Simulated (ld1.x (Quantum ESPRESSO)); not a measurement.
indium (In): PAW pseudisation with LDA (PZ), scalar-relativistic reference atom.

In (Z = 49), PAW, made with ld1.x (Quantum ESPRESSO) 7.5 (LDA (PZ), scalar-relativistic). Core [Kr], reference 4d10 5s2 5p1. Waves: 5s (bound): rcut 1.65, rcutus 1.75 bohr; 5s channel at 0.5 Ry: rcut 1.65, rcutus 1.75 bohr; 5p (bound): rc 1.20 bohr; 5p channel at 2.45 Ry: rc 1.20 bohr; 4d (bound): rcut 1.25, rcutus 1.70 bohr; 4d channel at -0.5 Ry: rcut 1.25, rcutus 1.70 bohr. Local part: all-electron potential smoothed inside 1.50 bohr (lloc = -1). Core correction: Bessel-smoothed model core inside 1.25 bohr. Augmentation charge: BESSEL, radius 1.15 bohr.

All-electron outer shells of the reference configuration (LDA (PZ), scalar-relativistic, ld1.x):

| shell | level (eV) | outermost node (bohr) | outermost maximum (bohr) |
| --- | --- | --- | --- |
| 4s | -119.46 | 0.41 | 0.77 |
| 4p | -78.05 | 0.42 | 0.82 |
| 4d | -18.71 | 0.40 | 0.94 |
| 5s | -8.49 | 1.02 | 2.13 |
| 5p | -2.70 | 1.14 | 2.85 |

Question: Is a potential produced?

Answer: No. ld1.x (Quantum ESPRESSO) 7.5 stopped with "invmat: error in DGETRF": a PAW channel has rcut = rcutus, so it is not pseudised and its block of the matrix B = ⟨φ|χ⟩ is zero.

The calculation behind this lasted 0.13 s of wall time on one thread (processor not recorded).
